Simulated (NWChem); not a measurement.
```tsv
	SMILES	formula	geometry optimised at
A	[GaH3]	GaH3	PBE-D3(BJ)/def2-SVP
B	O=BB=O	B2O2	PBE0/def2-SVP
C	Cl[SiH](Cl)Cl	SiHCl3	PBE0/def2-SVP
D	F[Si]F	SiF2, singlet	PBE-D3(BJ)/def2-SVP
```

Rank by lowest singlet excitation energy, lowest first, as NWChem gives it at PBE/aug-cc-pVDZ, TDA. Flexible species stand in one conformer each, which need not be the lowest.

A (4.81 eV), D (5.47 eV), B (6.13 eV), C (6.65 eV)
